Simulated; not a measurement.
Problem. These are the eigenvalues of the occupied orbitals of an atom or ion with whole-number occupations (Ry). All-electron calculation, scalar-relativistic Kohn-Sham, Slater X-alpha with alpha = 0.901, spin-polarised, spherical densities, finite nucleus; Fermi nuclear charge, rms radius of each element as measured or else 0.836 A^(1/3) + 0.57 fm. Program: a radial shooting solver on a logarithmic mesh with Libxc functionals.

1s down: -8543.707
1s up: -8543.706
2s up: -1604.478
2s down: -1604.477
2p up: -1336.132
2p down: -1336.131
3s up: -408.7643
3s down: -408.7429
3p up: -334.1224
3p down: -334.1004
3d up: -269.1036
3d down: -269.0862
4s up: -107.0509
4s down: -107.0351
4p up: -82.57506
4p down: -82.56032
4d up: -57.85796
4d down: -57.84170
4f up: -31.63288
4f down: -31.60974
5s up: -26.39172
5s down: -26.30944
5p up: -18.76207
5p down: -18.65633
5d up: -10.68767
5d down: -10.55765
6s up: -6.55692
6s down: -6.42199
6p up: -4.56710
6p down: -4.46031
5f up: -3.33260

Which element is it, and in what charge state? The configuration may be excited. Open shells, if any, are filled with parallel spins first.

Solution. Z = 92, uranium, charge +4: U4+ in [Rn] 5f2. The list shows which subshells hold electrons but not how many an open one holds; the 1s level, -4271.9 hartree, gives Z - s = 92.4 by -(Z - s)^2/2, which with screening and relativity narrows Z to a few neighbours, and the depths of the outer levels then fix element, charge and occupations together.

Timing: the run behind this took 0.29 s of wall time on one thread (processor not recorded).
